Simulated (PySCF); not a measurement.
This PySCF input asks for the NMR shieldings of SMILES C#C[C@@H](C)[Si@H](C=O)[SiH2]P, C$_{5}$H$_{11}$OPSi$_{2}$; the geometry comes from GFN2-xTB.

```python
import basis_set_exchange as bse
import numpy as np
from pyscf import gto, dft
from pyscf.prop import nmr

atoms = """
C    -2.460965   -2.212554    0.598421
C    -1.986212   -1.246079    0.075197
C    -1.432904   -0.051072   -0.519194
C    -2.441892    1.097982   -0.419485
Si    0.245075    0.362542    0.335623
C     1.035757    1.815851   -0.654908
O     2.177445    2.151397   -0.451787
Si    1.813145   -1.365774    0.351613
P     3.943732   -0.697694    0.477949
H    -2.882588   -3.066066    1.038394
H    -1.251868   -0.264668   -1.580098
H    -2.036299    2.005475   -0.861317
H    -2.685141    1.299237    0.620990
H    -3.363971    0.842460   -0.939266
H    -0.062742    0.966028    1.645852
H     0.462684    2.338809   -1.451668
H     1.604041   -2.258547    1.497881
H     1.731183   -2.190455   -0.863942
H     3.744353    0.162723    1.541669
H     3.842018    0.321086   -0.444961
"""
names = dict.fromkeys(["C", "Si", "O", "P", "H"], "pcSseg-1")
basis = {el: gto.basis.parse(bse.get_basis(n, elements=[el], fmt="nwchem")) for el, n in names.items()}
mol = gto.M(atom=atoms, basis=basis, charge=0, verbose=0)
mf = dft.RKS(mol, xc="PBE0")
mf.grids.level = 2
mf.grids.alignment = dft.numint.BLKSIZE   # the property module wants whole blocks of grid points
mf.conv_tol = 1e-9
mf.kernel()

calc = nmr.RKS(mf)   # GIAO
C = mf.mo_coeff
Co = C[:, mf.mo_occ > 0]
resp = mf.gen_response(singlet=True, hermi=2)
def vind(x):   # induced exchange potential for any number of trial vectors
    d = np.einsum("pi,xij,qj->xpq", C, 2 * x.reshape(-1, C.shape[1], Co.shape[1]), Co, optimize=True)
    return np.einsum("xpq,pi,qj->xij", resp(d - d.transpose(0, 2, 1)), C, Co, optimize=True).ravel()
mo1, _ = nmr.rhf.solve_mo1(calc, with_cphf=vind)
sigma = calc.kernel(mo1)
for i, s in enumerate(sigma):   # ppm
    print("%2d %-2s %9.2f" % (i, mol.atom_pure_symbol(i), np.trace(s) / 3))
```

Task: Give the expected output.

Result: 
```
 0 C     109.90
 1 C      96.92
 2 C     174.91
 3 C     165.62
 4 Si    404.15
 5 C     -66.11
 6 O    -634.26
 7 Si    440.42
 8 P     627.99
 9 H      30.09
10 H      29.33
11 H      29.96
12 H      30.25
13 H      29.69
14 H      27.74
15 H      19.12
16 H      27.64
17 H      27.77
18 H      30.64
19 H      30.24
```

These numbers come from an equivalent density-fitted implementation of the same equations, which agrees with the script to about 0.01 ppm for H and up to a few tenths of a ppm for heavy atoms, so last digits may differ.

Task: Turn these shieldings into chemical shifts. References, each an isolated molecule treated in the same way: ¹³C (σ = 186.93 ppm), ²⁹Si (σ = 349.16 ppm), ¹H (σ = 31.72 ppm) vs TMS; ¹⁷O (σ = 336.08 ppm) vs H2O; ³¹P (σ = 318.38 ppm) against H3PO4.

Result: Averaging equivalent atoms: C 5: 253.0; C 1: 90.0; C 0: 77.0; C 3: 21.3; C 2: 12.0; Si 4: -55.0; Si 7: -91.3; O 6: 970.3; P 8: -309.6; H 15: 12.60; H 16: 4.07; H 14: 3.98; H 17: 3.95; H 10: 2.39; H 11/12/13: 1.75; H 9: 1.62; H 18/19: 1.27 ppm. Unscaled 17O shifts of doubly bonded oxygen tend to come out too high, by tens of ppm or more. Experimental scales use liquid or dissolved standards, which lie at an offset from isolated H2O (liquid H2O: subtract about 36 ppm) and H3PO4.

Size and cost of the density-fitted run: 229 basis functions, 97 s wall time on 1 thread of an Arm Neoverse N1, shared host; peak memory 0.97 GiB.
